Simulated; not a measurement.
Values are calculated unless marked as measured or tabulated.
All-electron atom: Cm3+ in [Xe] 4f14 5d10 5f7 6s1 6p6 7s1 (not the ground configuration). Code: a radial shooting solver on a logarithmic mesh with Libxc functionals. Model: scalar-relativistic Kohn-Sham, PBE, spin-unpolarised, spherical densities, point nucleus.

Unscreened Slater integrals over Kohn-Sham orbitals (eV).

F0(7s,7s): 8.1540
F0(7s,5f): 10.186
G3(7s,5f): 0.69509
F0(7s,6p): 9.7538
G1(7s,6p): 1.1235
F0(7s,6s): 10.033
G0(7s,6s): 0.49777
F0(5f,5f): 21.222
F2(5f,5f): 10.593
F4(5f,5f): 6.9220
F6(5f,5f): 5.0825
F0(5f,6p): 17.012
F2(5f,6p): 7.6161
G2(5f,6p): 4.9768
G4(5f,6p): 3.7011
F0(5f,6s): 19.445
G3(5f,6s): 6.1589
F0(6p,6p): 15.111
F2(6p,6p): 8.3069
F0(6p,6s): 16.448
G1(6p,6s): 10.231
F0(6s,6s): 18.425

Derived for the open shells (J is the average intra-shell exchange parameter used in DFT+U). 5f: F4/F2 = 0.653, F6/F2 = 0.480, J = (286 F2 + 195 F4 + 250 F6)/6435 = 0.8780 eV.

Run time: the run behind this took 0.22 s of wall time on one thread (processor not recorded).
